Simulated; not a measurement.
Values are calculated unless marked as measured or tabulated.
All-electron atom: neutral rhodium in [Kr] 4d8 5s1 (the NIST ground configuration).

Code: a radial shooting solver on a logarithmic mesh with Libxc functionals. Model: Dirac Kohn-Sham, PBE, spin-unpolarised, spherical densities, point nucleus; open shells are shared between the two j in proportion to 2j + 1.

Energy parts (hartree):
part                        energy
total                  -4785.02626
kinetic                 4988.66577
electron-nucleus      -11584.53356
Hartree                 1949.63944
exchange-correlation    -138.79792

Orbitals (lengths in bohr, moments of r in powers of bohr; r(max) is where P^2 peaks):
orbital  occ.  eigenvalue (hartree)   r(max)
1s1/2       2             -846.2041  0.02117
2s1/2       2             -122.6494   0.1199
2p1/2       2             -113.5545  0.09294
2p3/2       4             -108.2398  0.09702
3s1/2       2             -21.91820   0.3516
3p1/2       2             -18.35913   0.3383
3p3/2       4             -17.44484   0.3479
3d3/2       4             -11.14572   0.2898
3d5/2       6             -10.96542   0.2926
4s1/2       2              -3.02995   0.8818
4p1/2       2              -1.95047   0.9279
4p3/2       4              -1.80730   0.9528
4d3/2     3.2              -0.22706    1.140
4d5/2     4.8              -0.21267    1.152
5s1/2       1              -0.15806    2.649
5p1/2       0              -0.03397    3.786
5p3/2       0              -0.03011    3.967

The highest occupied level is 5s1/2 at -4.301 eV. Summed over all electrons, <r^2> = 51.60 bohr^2, which gives a Langevin (diamagnetic) susceptibility term of -40.9 x 10^-6 cm^3/mol.

The calculation behind this took 0.16 s (wall time) on one thread (processor not recorded).
